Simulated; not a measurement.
Values are calculated unless marked as measured or tabulated.
Species: Ce4+. Configuration: [Xe]. Code: a radial shooting solver on a logarithmic mesh with Libxc functionals. Model: Dirac Kohn-Sham, PBEsol, spin-unpolarised, spherical densities, point nucleus.

Normalised radial functions P(r) = r R(r) (large component), r in bohr:

r           4d3/2    4d5/2
0.003946   0.0003   0.0002
0.004521   0.0005   0.0003
0.005221   0.0007   0.0004
0.005981   0.0009   0.0007
0.006853   0.0013   0.0010
0.007914   0.0019   0.0015
0.009067   0.0027   0.0021
0.01039    0.0039   0.0031
0.0119     0.0056   0.0046
0.01374    0.0081   0.0067
0.01575    0.0114   0.0097
0.01804    0.0161   0.0140
0.02083    0.0231   0.0203
0.02387    0.0324   0.0288
0.02735    0.0449   0.0405
0.03133    0.0619   0.0564
0.03618    0.0860   0.0792
0.04146    0.1161   0.1079
0.0475     0.1548   0.1450
0.05485    0.2067   0.1950
0.06284    0.2668   0.2536
0.072      0.3378   0.3232
0.08249    0.4183   0.4027
0.09526    0.5099   0.4940
0.1091     0.5956   0.5806
0.125      0.6709   0.6580
0.1444     0.7252   0.7163
0.1654     0.7366   0.7332
0.1895     0.6938   0.6974
0.2172     0.5841   0.5956
0.2508     0.3881   0.4081
0.2873     0.1317   0.1588
0.3292    -0.1770  -0.1450
0.3802    -0.5279  -0.4942
0.4356    -0.8416  -0.8100
0.499     -1.0956  -1.0700
0.5717    -1.2551  -1.2381
0.6603    -1.2998  -1.2934
0.7564    -1.2277  -1.2307
0.8667    -1.0679  -1.0783
1.001     -0.8435  -0.8583
1.147     -0.6204  -0.6362
1.314     -0.4189  -0.4331
1.505     -0.2578  -0.2690
1.738     -0.1380  -0.1455
1.991     -0.0680  -0.0725
2.282     -0.0294  -0.0317
2.635     -0.0103  -0.0113
3.019     -0.0032  -0.0036
3.459     -0.0008  -0.0010
3.963     -0.0002  -0.0002
4.576     0.0000  0.0000
5.243     0.0000  0.0000

4d3/2: eigenvalue -156.06 eV, 1 radial node at r = 0.305 bohr, <r> = 0.732 bohr, 90 % of the charge inside 1.10 bohr. 4d5/2: eigenvalue -152.68 eV, 1 radial node at r = 0.309 bohr, <r> = 0.741 bohr, 90 % of the charge inside 1.11 bohr.

Run time: the calculation behind this took 0.14 s of wall time on one thread (processor not recorded).
